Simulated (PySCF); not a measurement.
C4H4BF, SMILES FB1C=CC=C1. Heavy atoms are numbered as in [F:1][B:2]1[CH:3]=[CH:4][CH:5]=[CH:6]1. Hydrogens are named by the atom that carries them.

Geometry optimised at B3LYP-D3(BJ)/def2-SVP. The structure was generated by enumeration, and PubChem lists no compound with its InChIKey, so it may never have been made.

Computed with PySCF with PBE/def2-TZVP.

ESP charges are fitted to the potential on shells at 1.4 to 2.0 van der Waals radii. Atomic charges (e), one atom of each kind:

| atom | meta-Löwdin | IAO | ESP fit | Mulliken |
|---|---|---|---|---|
| F1 | -0.24 | -0.26 | [?] | -0.19 |
| B2 | 0.40 | 0.50 | [?] | 0.40 |
| C3 (CH) | -0.26 | -0.33 | -0.50 | -0.27 |
| C4 (CH) | -0.07 | -0.10 | -0.03 | -0.06 |
| H on C3 | 0.13 | 0.16 | 0.19 | 0.11 |
| H on C4 | 0.12 | 0.15 | [?] | 0.12 |

Problem. Complete the blanks. (An estimate is asked for; the answer gives what the named calculation found.)

Solution. 
- F1, ESP fit: -0.28
- B2, ESP fit: 0.72
- H on C4, ESP fit: 0.12

Computed Mayer and Wiberg (Löwdin basis) orders of the bonds:
```
bond   Mayer  Wiberg
-----  -----  ------
F1–B2   1.27    2.12
B2–C3   0.98    1.13
C3–C4   1.86    1.94
C4–C5   0.97    1.14
B2–C6   0.98    1.13
C5–C6   1.86    1.94
```
